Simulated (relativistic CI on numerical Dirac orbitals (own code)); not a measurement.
**Level scheme of Th²³⁺**

These numbers are calculated, not measured: Dirac-Coulomb-Breit CI, KLI orbitals optimised for each configuration, QED by a radiative potential, unscaled Slater integrals (own radial code, finite nucleus).

Configuration list (outside the closed core [Kr] 4d10): 4f14.5s2.5p5, 4f14.5s.5p6, 4f14.5s2.5p4.5d, 4f14.5s.5p5.5d, 4f14.5s2.5p4.5f, 4f13.5s2.5p6, 4f14.5s.5p5.5f, 4f14.5s2.5p4.5g, 4f14.5p6.5d, 4f14.5s2.5p4.6s, 4f14.5s.5p4.5d2, 4f14.5s.5p5.5g, 4f14.5p5.5d2, 4f14.5p4.5d3, 4f14.5p4.5d2.5f, 4f13.5p6.5d2. Double excitations out of closed p, d and f shells are left out; levels of such configurations are missing from the list, as are those of other unlisted configurations, and high levels can miss mixing partners. These lack a partner that the ground configuration has and come out too high: 4f14.5s2.5p4.5g, 4f14.5s2.5p4.6s.

The lowest level is 4f14.5s2.5p5 2P°_3/2, with 100 % of that term; Hund's rules for 4f14.5s2.5p5 give 2P° with J = 3/2, in agreement.

```tsv
No.	Configuration	Term	J	E (eV)	%	Next component (%)
1	4f14.5s2.5p5	2P°	3/2	0.000	100	
2	4f14.5s2.5p5	2P°	1/2	55.901	99	
3	5p4(3P).5d	4D	3/2	91.365	37	32 2D
4	5p4(3P).5d	4D	5/2	92.627	44	19 2D
5	5p4(3P).5d	4P	1/2	92.759	45	29 2P
6	5p4(3P).5d	4F	7/2	94.299	32	31 2F
7	5p4(1S).5d	2D	3/2	99.461	62	18 4F
8	5p4(3P).5d	2F	7/2	101.611	49	41 4D
9	5p4(3P).5d	4F	9/2	102.282	69	30 2G
10	5p4(3P).5d	2P	1/2	102.357	46	23 2S
11	5p4(1S).5d	2D	5/2	110.220	52	23 4P
12	5p4(3P).5d	2D	3/2	113.593	35	32 2P
13	5p4(3P).5d	2D	5/2	115.492	45	21 2F
14	4f14.5s.5p6	2S	1/2	122.311	71	19 4f14.5s2.5p4.5d 4P
15	5p4(3P).5d	4D	1/2	144.233	79	16 2P
16	5p4(3P).5d	4D	3/2	147.074	35	28 4F
17	5p4(3P).5d	4F	5/2	149.740	46	37 2F
18	5p4(1D).5d	2G	7/2	150.446	59	25 2F
19	5p4(3P).5d	4D	7/2	155.928	42	39 4F
20	5p4(1D).5d	2P	3/2	158.194	51	28 4P
21	5p4(3P).5d	2F	5/2	159.404	48	22 4P
22	5p4(1D).5d	2G	9/2	159.686	69	30 4F
23	5p4(1D).5d	2S	1/2	160.424	46	23 4P
24	5p4(1D).5d	2D	5/2	160.531	60	19 4P
25	5p4(3P).5d	2P	3/2	161.088	55	21 2D
26	5p4(3P).5d	2D	5/2	161.832	53	35 2F
27	5p4(1D).5d	2F	7/2	163.815	77	11 4F
28	5p4(3P).5d	2D	3/2	173.472	69	14 4F
29	5p4(1D).5d	2P	1/2	177.775	76	21 2S
30	4f13.5s2.5p6	2F°	7/2	205.029	99	
31	4f14.5s.5p5.5d	4P°	1/2	210.759	89	9 4D°
32	4f14.5s.5p5.5d	4F°	5/2	211.315	28	21 4D°
33	4f14.5s.5p5.5d	4P°	3/2	211.780	35	33 4D°
34	4f14.5s.5p5.5d	4F°	7/2	212.113	46	18 2F°
35	4f13.5s2.5p6	2F°	5/2	214.518	95	2 4f14.5s.5p5.5d 4D°
36	5p4(1S).5d	2D	3/2	215.480	58	20 4F
37	4f14.5s.5p5.5d	4P°	3/2	216.564	36	21 2D°
38	4f14.5s.5p5.5d	4F°	9/2	217.201	62	23 4f14.5s2.5p4.5f 4F°
39	4f14.5s.5p5.5d	2P°	1/2	217.643	30	29 4f14.5s2.5p4.5f 4D°
40	4f14.5s.5p5.5d	4D°	5/2	218.234	26	23 2F°
41	5p4(1S).5d	2D	5/2	218.330	42	18 2F
42	5p4(3P).6s	4P	5/2	224.304	70	30 2D
43	5p4(1D).5f	2P°	3/2	224.726	25	25 2D°
44	4f14.5s.5p5.5d	4P°	5/2	224.922	36	28 2D°
45	5p4(3P).5f	2G°	9/2	225.235	45	32 2H°
```

Energies count from the lowest computed level; ° marks odd parity. Percentages are summed over parent terms; the parents shown are those of the largest component, closed shells are left out there.

The mean weight of the leading LS term, summed over parents, in these 45 levels is 55 %, and that of the leading jj configuration (from the same eigenvectors) 86 %, so jj coupling describes them better and the LS labels are nominal.

At this charge energies of transitions that change n are usually good to better than 1 %, and those within a shell (Δn = 0) to a few per cent.

LS names give the leading component of a level, which can be under half, so a name can repeat, a term be missing and a line seem to break the LS rules.

The calculation behind this took 2.1 s on one thread of Arm Neoverse V2. The host was shared, so the time is rough.
